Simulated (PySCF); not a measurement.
Isomers C$_{7}$H$_{12}$O:

A. `C=CC(=C)OC(C)C`
B. SMILES C=C(C)CC(=C)OC
C. SMILES CO[C@H]1CC=CCC1
D. `CC(C(C=C)=O)(C)C`
E. `C=CC(C)(C=C)OC`

Spectrum 1. $^{13}$C{$^{1}$H} NMR (computed): δ 207.8 (C), 139.4 (CH2), 135.9 (CH), 45.4 (C), 27.5 (CH3).

Spectrum 2. $^{13}$C{$^{1}$H} NMR (computed): δ 155.9 (CH), 121.6 (CH2), 84.0 (C), 53.0 (CH3), 25.5 (CH3).

Spectrum 3. $^{13}$C{$^{1}$H} NMR (computed): δ 174.3 (C), 156.2 (C), 115.8 (CH2), 84.6 (CH2), 55.7 (CH3), 49.0 (CH2), 25.0 (CH3).

Spectrum 4. $^{13}$C{$^{1}$H} NMR (computed): δ 164.6 (C), 142.3 (CH), 121.9 (CH2), 90.6 (CH2), 70.6 (CH), 23.1 (CH3).

Spectrum 5. $^{13}$C{$^{1}$H} NMR (computed): δ 135.0 (CH), 132.3 (CH), 80.8 (CH), 58.1 (CH3), 34.6 (CH2), 33.8 (CH2), 30.0 (CH2).

No solvent model, non-relativistic Hamiltonian, a single conformation, averaged over atoms made equivalent by symmetry, fast rotation or ring inversion. Geometry from GFN2-xTB; PBE0/pcSseg-1 with gauge-including orbitals; PySCF 2.14.0 with density-fitted response routines.

Referencing at the same level of theory: $^{13}$C (σref 186.93) against TMS. Shifts are as computed. Against solution values, carbons near 30 ppm lie about +3 ppm off and those near 130 ppm about +5 ppm. Of 1211 compounds with measured shifts, 218 miss one by over three times the rms of a fit or turn the order of signals round; such compounds aren't used in these exercises.

Task: Which spectrum belongs to which compound?

Result: 1–D, 2–E, 3–B, 4–A, 5–C.

- Spectrum 1 (D): 5 $^{13}$C signals; δC 207.8 is a ketone carbonyl carbon; δC 139.4 is a β carbon of a C=C–C=O unit.
- Spectrum 2 (E): 5 $^{13}$C signals; δC 155.9 is an alkene CH; δC 121.6 is a terminal =CH2 carbon.
- Spectrum 3 (B): 7 $^{13}$C signals; δC 174.3 is an alkene carbon bearing oxygen; δC 156.2 is a fully substituted alkene carbon.
- Spectrum 4 (A): 6 $^{13}$C signals; δC 164.6 is an alkene carbon bearing oxygen; δC 142.3 is an alkene CH.
- Spectrum 5 (C): 7 $^{13}$C signals; δC 135.0 is an alkene CH; δC 132.3 is an alkene CH.

Run times: 5 timed runs behind this (PBE0/pcSseg-1 NMR shielding; inputs of 20 atoms) needed 30 to 67 s of wall time each (median 47 s), on one thread of Arm Neoverse N1 (where recorded). Some hosts were shared, so the times are rough.
